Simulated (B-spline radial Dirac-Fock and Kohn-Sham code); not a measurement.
## Electron momentum distribution of Fm: Compton profiles

System: neutral fermium, [Rn] 5f14 (an excited configuration).

Calculated with a radial finite-basis atomic code, using the impulse approximation on relativistic Hartree-Fock (Dirac-Fock) wave functions, averaged over the configuration. pz is in atomic units of momentum; subshell profiles are per electron, for a selection of subshells; open shells are spread over both j values by their weights.

```tsv
pz	J total	J 2s1/2	J 2p3/2	J 4f5/2	J 6p3/2
0	10.86	0.0234	0.0138	0.0404	0.433
0.2	10.79	0.0234	0.0138	0.0404	0.432
0.3	10.66	0.0234	0.0138	0.0404	0.427
0.4	10.47	0.0234	0.0138	0.0404	0.417
0.5	10.22	0.0234	0.0138	0.0404	0.398
0.6	9.934	0.0234	0.0138	0.0404	0.371
0.8	9.259	0.0234	0.0138	0.0404	0.299
1	8.541	0.0234	0.0138	0.0404	0.217
1.2	7.873	0.0234	0.0138	0.0404	0.145
1.4	7.301	0.0233	0.0138	0.0404	0.0905
1.6	6.829	0.0233	0.0138	0.0404	0.0542
1.8	6.436	0.0233	0.0138	0.0404	0.0328
2	6.096	0.0232	0.0138	0.0404	0.0216
2.5	5.345	0.0231	0.0138	0.0404	0.0147
3	4.631	0.0229	0.0138	0.0404	0.0143
4	3.391	0.0226	0.0138	0.0402	0.00840
5	2.590	0.0221	0.0138	0.0395	0.00309
7	1.845	0.0209	0.0138	0.0360	0.00147
10	1.212	0.0186	0.0136	0.0256	0.000667
15	0.6157	0.0141	0.0129	0.00996	0.000161
20	0.3554	0.00967	0.0116	0.00319	0.000108
30	0.1459	0.00363	0.00791	0.000323	1.39e-05
40	0.07152	0.00123	0.00462	4.07e-05	1.10e-05
60	0.02393	0.000545	0.00131	1.33e-06	4.64e-06
100	0.005964	0.000387	0.000121	< 1e-6	< 1e-6
```

J(0) = 10.86. The 6p3/2 subshell gives the largest part, 16 %.

Mean momentum ⟨p⟩ by subshell (a.u.): 1s1/2 132, 2s1/2 46.8, 2p1/2 60.3, 2p3/2 45.6, 3s1/2 22.8, 3p1/2 27.1, 3p3/2 22.7, 3d3/2 27.3, 3d5/2 26.0, 4s1/2 12.3, 4p1/2 13.8, 4p3/2 12.1, 4d3/2 13.6, 4d5/2 13.1, 4f5/2 14.5, 4f7/2 14.3, 5s1/2 6.33, 5p1/2 6.83, 5p3/2 5.96, 5d3/2 6.12, 5d5/2 5.87, 5f5/2 4.58, 5f7/2 4.14, 6s1/2 2.54, 6p1/2 2.56, 6p3/2 1.97.
